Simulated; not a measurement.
The numbers below are computed, except where a source is named.
All-electron atom: the titanium ion Ti2+ in [Ar] 3d2.

Code: a radial shooting solver on a logarithmic mesh with Libxc functionals. Model: non-relativistic Kohn-Sham, revTPSS, spin-polarised, spherical densities, point nucleus; open shells are filled with parallel spins first; meta-GGA in the generalised Kohn-Sham scheme.

Energy parts (eV):
total: -23084.247
kinetic: 23063.359
electron-nucleus: -54360.708
Hartree: 9338.491
exchange-correlation: -1125.389

Orbitals (lengths in bohr, moments of r in powers of bohr; <r^-3> diverges for s and p1/2):
orbital  occ.  eigenvalue (eV)      <r^4>   <1/r>  <r^-3>
1s down     1        -4865.793  0.0001113   21.54       -
1s up       1        -4865.782  0.0001113   21.54       -
2s up       1        -549.6076    0.02813   4.497       -
2s down     1        -549.0812    0.02801   4.501       -
2p up       3        -459.8724    0.02247   4.424   256.6
2p down     3        -459.4126    0.02235   4.428   257.1
3s up       1         -79.2380      2.262   1.378       -
3s down     1         -77.3477      2.266   1.377       -
3p up       3         -55.6599      3.318   1.257   29.13
3p down     3         -53.6473      3.364   1.255   29.05
3d up       2         -20.2172      14.65  0.9350   2.184
3d down     0         -18.2276      16.87  0.9173   2.115
4s up       0         -16.5572      149.1  0.4424       -
4p up       0         -12.1984      293.9  0.3702   2.880

The highest occupied level is 3d up at -20.217 eV. The electron density at the nucleus is 7140 e/bohr^3. For comparison, the ionisation energy in NIST's Atomic Spectra Database is 27.492 eV (measured). In exact Kohn-Sham theory the highest level is minus the ionisation energy, but local and semilocal functionals leave it too shallow, through self-interaction and a potential that decays too fast; potentials with the right tail come closer. The density falls to 0.001 e/bohr^3 at r = 3.12 bohr. Spin moment in Bohr magnetons: 2. Summed over all electrons, <r^2> = 16.63 bohr^2, which gives a Langevin (diamagnetic) susceptibility term of -13.2 x 10^-6 cm^3/mol.

Run time: the run behind this took 0.12 s (wall time) on one thread (processor not recorded).
